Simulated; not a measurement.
Cost and result up the ladder for cis-MnBr2(acac)2 (C₁₀H₁₄Br₂MnO₄) (31 atoms). Charge 0, multiplicity 4. Geometry: PBE-D4/def2-SVP.

Cartesian coordinates in Å:
```
Mn 0.7097 -0.3739 -0.9529
Br 1.2525 0.6427 -3.0226
Br 1.9774 -2.3425 -1.3129
O -0.3124 1.2271 -0.4555
C -1.4823 1.5473 -0.8657
C -1.9356 2.9297 -0.4693
C -2.3193 0.7132 -1.6373
C -1.9720 -0.6022 -1.9990
C -2.9353 -1.4731 -2.7629
O -0.8503 -1.1677 -1.7304
H -3.0072 3.1010 -0.6796
H -1.7280 3.0968 0.6063
H -1.3321 3.6722 -1.0334
H -3.3083 1.0897 -1.9272
H -3.9331 -1.0101 -2.8675
H -3.0238 -2.4561 -2.2589
H -2.5134 -1.6682 -3.7712
O 2.2063 0.4536 -0.0892
C 2.6400 0.2502 1.1026
C 3.9413 0.9434 1.4128
C 1.9960 -0.5428 2.0712
C 0.7446 -1.1586 1.8556
C 0.0851 -1.9555 2.9528
O 0.0873 -1.1090 0.7580
H 4.2239 0.8568 2.4776
H 4.7393 0.4965 0.7835
H 3.8689 2.0112 1.1249
H 2.4661 -0.6460 3.0572
H 0.5847 -1.8251 3.9302
H 0.1127 -3.0297 2.6720
H -0.9829 -1.6706 3.0308
```

The program on 2 threads of AMD EPYC 7R13 on a shared host and a share (18 GiB) of an NVIDIA H100 80GB HBM3. Times are rough, and most runs start from the orbitals of an earlier one. No level here is sound enough to serve as a yardstick. Binding counts from free atoms at the same level (Mn sextet, Br doublet, O triplet, C triplet, H doublet; other spins of the atoms weren't run), without zero-point energy or a counterpoise term.

The 6-31G sets use Cartesian d functions. B3LYP takes the VWN-RPA correlation. HSE06 is defined as in plane-wave codes, on full-range PBE exchange. Single mean-field runs in def2-TZVP are fitted with def2-universal-jkfit.

Run but left out: HF/STO-3G, HF/6-31G, MP2/def2-SVP (⟨S²⟩ 4.72 to 5.46, where a pure state has 3.75).

```
                          level  functions  wall time  binding energy per atom (eV)                        remarks
                 B3LYP-D4/6-31G        241      4.3 s                          4.30  spin-contaminated (⟨S²⟩ 3.91)
                PBE-D4/def2-SVP        361      5.5 s                          4.68                              –
               PBE0-D4/def2-SVP        361      5.5 s                          4.50  spin-contaminated (⟨S²⟩ 3.97)
 PBE-D4/def2-TZVP (with forces)        659        9 s                          4.61                              –
PBE0-D4/def2-TZVP (with forces)        659      9.5 s                          4.43  spin-contaminated (⟨S²⟩ 3.96)
            r2SCAN-D4/def2-TZVP        659       10 s                          4.47                              –
              ωB97X-V/def2-TZVP        659       13 s                          4.38  spin-contaminated (⟨S²⟩ 3.94)
             HSE06-D4/def2-TZVP        659       15 s                          4.44  spin-contaminated (⟨S²⟩ 3.96)
              ωB97M-V/def2-TZVP        659       24 s                          4.37  spin-contaminated (⟨S²⟩ 3.99)
```
